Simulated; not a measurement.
Reactions of C$_{2}$H$_{6}$FNSi, SMILES `C[SiH2]N=CF`.

Program: an electronic-structure code. Geometries: PBE0-D4/def2-TZVP. ΔE: electronic, gas phase. CCSD(T)/CBS adds triple-zeta CCSD(T) − MP2 to the extrapolated MP2 energy (def2 sets, frozen cores). This one scheme is used for every species. Double bonds are as drawn, so ΔE can hold a change between cis and trans. For As, Ga, Se, Ti outer-core shells are correlated without core-valence functions, which leaves a few kJ/mol of doubt a bond. Scalar relativity is left out up to krypton. One conformer a species, not always the lowest.

Order these by ΔE at CCSD(T)/CBS, lowest first. (Best estimate.)
A. `C[SiH2]/N=C/F` + `[SH][Ti]([Cl])([Cl])[Cl]` → `C[SiH2][S][Ti]([Cl])([Cl])[Cl]` + `N=CF`
B. `C[SiH2]/N=C/F` + `[NH2][AlH2]` → `C[SiH2][NH][AlH2]` + `N=CF`
C. `C[SiH2]/N=C/F` + `C[SiH2][NH][AlH2]` → `C[SiH2][N](C)[AlH2]` + `F/C=N/[SiH3]`
D. `C[SiH2]/N=C/F` + `C[SeH]` → `C[SiH2][Se]C` + `N=CF`
E. `C[SiH2]/N=C/F` + `O[AsH2]` → `C[SiH2][AsH]O` + `N=CF`
F. `C[SiH2]/N=C/F` + `CCCCS` → `CC(C)CCS` + `F/C=N/[SiH3]`
G. `C[SiH2]/N=C/F` + `S[SiH2][GaH2]` → `C[SiH2]S[SiH2][GaH2]` + `N=CF`

A (-7.6 kcal/mol), G (-4.9 kcal/mol), D (-2.9 kcal/mol), B (-0.7 kcal/mol), E (+6.4 kcal/mol), F (+10.6 kcal/mol), C (+22.9 kcal/mol).

Largest T1 diagnostic: 0.026, for `[SH][Ti]([Cl])([Cl])[Cl]`, so its coupled-cluster energy is less sure.

Wall-clock times of runs on species here: PBE0-D4/def2-TZVP vibrational analysis (12 runs), 18 s to 4.7 min each. They ran on 2 to 4 threads of various AMD EPYC, Arm Neoverse and Intel Xeon processors (where recorded), plus one NVIDIA H100 GPU for 2 of the runs. Some shared hosts and GPUs; development build.
